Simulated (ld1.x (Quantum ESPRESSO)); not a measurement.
The numbers below are computed, except where a source is named.
**Pseudopotentials across the periodic table**

Generated with ld1.x 7.5 (TM, RRKJ, ultrasoft, PAW), atompaw 4.2 or ONCVPSP 4.0.1. The cutoff is in Ry: for ld1.x and atompaw files where the sum of valence levels is converged to 10 mRy in a Bessel basis, for ONCV files where the hardest occupied wave has 1 mHa per electron of residual kinetic energy. The error is the largest all-electron minus pseudo excitation energy over each file’s own test configurations (ionisations up to +4, promotions, holes and added fractions of an electron), all of which were solved. The labels leave out finer settings (local radius, basis sizes, second energies), which also bear on the numbers. Spin-polarised tests are not counted. The rows are a selection from randomly drawn settings: files with unsolved tests, undetermined cutoffs or missed reference levels are left out.

A true bound ghost makes a file unfit for plane-wave use even where its test errors are small: the radial tests pick states by their node count and pass the ghost by.

| element | potential | cutoff (Ry) | largest error (meV) | bound ghosts |
| --- | --- | --- | --- | --- |
| O | TM, PBEsol, non-relativistic, rc 0.82/1.32/1.28 (spd), local smoothed, core correction yes, reference 2s2 2p3.5 | 80 | +368 | none |
| As | TM, PBEsol, scalar-relativistic, rc 1.20/1.50/1.30 (spd), local p, core correction yes, reference 4s2 4p3 | 80 | -112 | d |
| Pd | TM, PW91, scalar-relativistic, rc 2.25/1.55/1.85 (spd), local s, core correction yes, reference 4p6 4d7 5s0 5p0 | 60 | -774 | none |
| In | RRKJ, PBE, scalar-relativistic, rc 2.10/3.10/3.40 (spd), local smoothed, core correction yes, reference 5s2 5p1 | 18 | -202 | none |
| Ho | TM, PBE, scalar-relativistic, rc 2.85/4.20/2.20 (spd), local s, core correction yes, reference 5d1 6s1.5 6p0 | 18 | -100 | none |
| Po | TM semilocal, LDA (PZ), scalar-relativistic, rc 1.45/2.45/1.95 (spd), local s, core correction no, reference 5d10 6s2 6p4 | 70 | -62 | none |

Question: Fill in the row for He: TM, LDA (PZ), non-relativistic, rc 0.55/0.45 (sp), local smoothed, core correction no, reference 1s1.5.

Answer: cutoff 140 Ry, largest error +1.5 meV, bound ghosts: none.

Question: Fill in the row for Ra: TM, PBE, scalar-relativistic, rc 2.95/3.00/4.20 (spd), local smoothed, core correction no, reference 6p6 6d0 7s0 7p0.

Answer: cutoff 12 Ry, largest error +90 meV, bound ghosts: s.

Cost: 8 timed runs behind this took 0.33 to 2.2 s of wall time each (median 1.5 s), on one thread (processor not recorded).
